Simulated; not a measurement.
**Energy profile**

The step: C₂H₈AlNO ([CH3][O][Al]([CH3])[NH2]) → C₂H₅AlO ([CH3][Al]1[CH2][O]1) + NH₃ (still joined by a long Al–N bond); bonds formed: Al1–C4, N2–H5; bonds broken: C4–H5; bonds weakened to dative contacts: Al1–N2 (atoms numbered as in the saddle structure below).

```xyz
13
angstrom
Al -0.1097 0.1133 -0.3898
N 1.6158 -0.3620 0.2944
O -0.7790 -1.3593 -0.9665
C -0.7671 -1.5842 0.4838
H 0.6660 -1.0136 0.8244
C -0.6355 1.9646 -0.6051
H 2.2689 -0.9035 -0.2565
H 2.1177 0.2062 0.9624
H -0.3734 -2.5808 0.7159
H -1.7704 -1.5107 0.9177
H -0.3326 2.3379 -1.5891
H -1.7209 2.0747 -0.5363
H -0.1797 2.6173 0.1446
```

Electronic energies by CCSD(T) at an estimated basis limit (MP2 extrapolated from triple and quadruple zeta, plus CCSD(T) − MP2 in triple zeta), on PBE0-D4/def2-TZVP structures; C2H8AlNO, singlet; no counterpoise correction. Basis: def2-TZVPP and def2-QZVPP; cores frozen in the correlated methods. Extrapolation: Hartree–Fock as exp(−7.88 √X), correlation as X^−2.97.

**Question.** Give the profile in eV, counted from the start structure. (An estimate is asked for; the value comes from the calculation.)

**Answer.** By the calculation:
| point | eV |
| --- | --- |
| start structure | 0.000 |
| saddle | 2.819 |
| end structure | 1.894 |
| separated: C2H5AlO (linked as [CH3][Al]1[CH2][O]1; Al1, O3, C4, C6, H9, H10, H11, H12, H13; singlet) + NH3 (N2, H5, H7, H8; singlet) | 3.199 |

The T1 diagnostic stays at or below 0.015.

For scale, one of the runs: CCSD(T)/def2-TZVPP, 278 basis functions, launched by `dft run in.yaml --threads 8 --pin off --events-out ev --progress --plain --max-ram 19148MiB`. Time: 63 s of wall clock on 8 CPU threads of a Oxide Virtual Turin-like; the host was shared. Peak host memory: 7.9 GiB.
